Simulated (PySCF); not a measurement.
Isomers of C6H7F3OS, mass 184.017 u with the commonest isotopes. Method: PBE0/pcSseg-1 in PySCF (dipole) on a GFN2-xTB geometry, gas phase. One conformer each, none proved a minimum here; rigid rotors.

Question: Order these by out-of-plane moment Σ m c² = (Ia + Ib − Ic)/2, smallest first.
A. `[CH2:1]=[CH:2]/[C:3](=[CH:4]/[S@:5]([CH3:6])=[O:7])[C:8]([F:9])([F:10])[F:11]` with C1–C2–C3–C4 -177°, C3–C4–S5–C6 -87°
B. `[O:1]=[C:2]1[CH2:3][CH2:4][S:5][C@H:6]([C:7]([F:8])([F:9])[F:10])[CH2:11]1` with O1–C2–C3–C4 -121°, C2–C3–C4–S5 -62°, C3–C4–S5–C6 54°, C4–S5–C6–C7 74°
C. `[O:1]=[C:2]1[CH2:3][CH2:4][S:5][CH2:6][C@@H:7]1[C:8]([F:9])([F:10])[F:11]` with O1–C2–C3–C4 -116°, C2–C3–C4–S5 -64°, C3–C4–S5–C6 59°, C4–S5–C6–C7 -59°
D. `[O:1]=[S@@:2]1[CH2:3][CH2:4][C@@H:5]([C:6]([F:7])=[C:8]([F:9])[F:10])[CH2:11]1` with C4–C5–C6–F7 59°, O1–S2–C3–C4 -118°, S2–C3–C4–C5 37°, C3–C4–C5–C6 -172°, C4–C5–C11–S2 43°

Answer: C (62.44 u·Å²), D (90.12 u·Å²), A (91.51 u·Å²), B (99.51 u·Å²).

Question: Order these by rotational constant B, largest first.
A. `[O:1]=[C:2]1[CH2:3][CH2:4][S:5][C@H:6]([C:7]([F:8])([F:9])[F:10])[CH2:11]1` with O1–C2–C3–C4 -121°, C2–C3–C4–S5 -62°, C3–C4–S5–C6 54°, C4–S5–C6–C7 74°
B. `[CH2:1]=[CH:2]/[C:3](=[CH:4]/[S@:5]([CH3:6])=[O:7])[C:8]([F:9])([F:10])[F:11]` with C1–C2–C3–C4 -177°, C3–C4–S5–C6 -87°
C. `[O:1]=[S@@:2]1[CH2:3][CH2:4][C@@H:5]([C:6]([F:7])=[C:8]([F:9])[F:10])[CH2:11]1` with C4–C5–C6–F7 59°, O1–S2–C3–C4 -118°, S2–C3–C4–C5 37°, C3–C4–C5–C6 -172°, C4–C5–C11–S2 43°
D. `[O:1]=[C:2]1[CH2:3][CH2:4][S:5][CH2:6][C@@H:7]1[C:8]([F:9])([F:10])[F:11]` with O1–C2–C3–C4 -116°, C2–C3–C4–S5 -64°, C3–C4–S5–C6 59°, C4–S5–C6–C7 -59°

Answer: A (945.4 MHz), D (720.7 MHz), B (635.7 MHz), C (474.2 MHz).

Question: Order these by dipole moment, smallest first.
A. `[CH2:1]=[CH:2]/[C:3](=[CH:4]/[S@:5]([CH3:6])=[O:7])[C:8]([F:9])([F:10])[F:11]` with C1–C2–C3–C4 -177°, C3–C4–S5–C6 -87°
B. `[O:1]=[C:2]1[CH2:3][CH2:4][S:5][CH2:6][C@@H:7]1[C:8]([F:9])([F:10])[F:11]` with O1–C2–C3–C4 -116°, C2–C3–C4–S5 -64°, C3–C4–S5–C6 59°, C4–S5–C6–C7 -59°
C. `[O:1]=[C:2]1[CH2:3][CH2:4][S:5][C@H:6]([C:7]([F:8])([F:9])[F:10])[CH2:11]1` with O1–C2–C3–C4 -121°, C2–C3–C4–S5 -62°, C3–C4–S5–C6 54°, C4–S5–C6–C7 74°
D. `[O:1]=[S@@:2]1[CH2:3][CH2:4][C@@H:5]([C:6]([F:7])=[C:8]([F:9])[F:10])[CH2:11]1` with C4–C5–C6–F7 59°, O1–S2–C3–C4 -118°, S2–C3–C4–C5 37°, C3–C4–C5–C6 -172°, C4–C5–C11–S2 43°

Answer: D (2.84 D), C (3.05 D), A (3.17 D), B (3.31 D).

```csv
SMILES,point group,Ia (u·Å²),Ib (u·Å²),Ic (u·Å²),κ,μa (D),μb (D),μc (D)
O=[S@@]1CC[C@@H](C(F)=C(F)F)C1,C1,246.14,1065.64,1131.53,-0.97,0.83,2.34,1.38
O=C1CCSC[C@@H]1C(F)(F)F,C1,310.10,701.26,886.47,-0.72,3.18,0.39,0.82
C=C/C(=C/[S@](C)=O)C(F)(F)F,C1,302.92,795.04,914.94,-0.85,2.34,0.55,2.08
O=C1CCS[C@H](C(F)(F)F)C1,C1,383.52,534.58,719.08,-0.21,1.61,2.07,1.55
```

Cost: 4 timed runs behind this (PBE0/pcSseg-1 NMR shielding; inputs of 18 atoms) needed 46 to 82 s of wall time each, on one thread of Arm Neoverse N1 or Arm Neoverse V1 (where recorded). Some hosts were shared with other jobs, which can slow a run.
